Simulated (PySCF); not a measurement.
**Ionisation energy of Th⁴⁴⁺ by level of theory**

Th⁴⁴⁺ [Kr] 4d10 (1S) → Th⁴⁵⁺ [Kr] 4d9 (2D), as a difference of total energies. Computed with PySCF 2.14 in an uncontracted even-tempered set (18 s from 5.2 bohr⁻², ratio 2.5; 12 p from 6.7 bohr⁻², ratio 2.5; 9 d from 6.7 bohr⁻², ratio 2.5; 4 f from 34 bohr⁻², ratio 2.7; 3 g from 51 bohr⁻², ratio 2.7), with no relativity, point nucleus. Correlated levels: outer shells: [Ar] 3d10 frozen; virtual orbitals above 40 to 60 times the deepest correlated orbital energy dropped. The calculations carry no spin-orbit coupling.

| method | ionisation energy (eV) |
| --- | --- |
| UHF | 2402.2 |
| PBE | 2402.2 |
| PBE0 | 2402.8 |
| r2SCAN | 2403.2 |
| B2PLYP | 2402.5 |
| BLYP | 2401.6 |
| MP2 (outer shells) | 2402.7 |

Estimate what LDA gives.

2402.3 eV, closest to UHF among the rows shown.

Estimate what SCS-MP2 (outer shells) gives.

2402.6 eV, closest to B2PLYP among the rows shown.

A first-order spin-orbit estimate (lowest level to lowest level, LS coupling) adds -16.868 eV.

All relativistic terms are absent from these numbers, so their closeness to the reference says little about the methods.

For comparison: 2390 ± 4 eV (theoretical estimate listed by NIST; NIST Atomic Spectra Database, ionization energies).
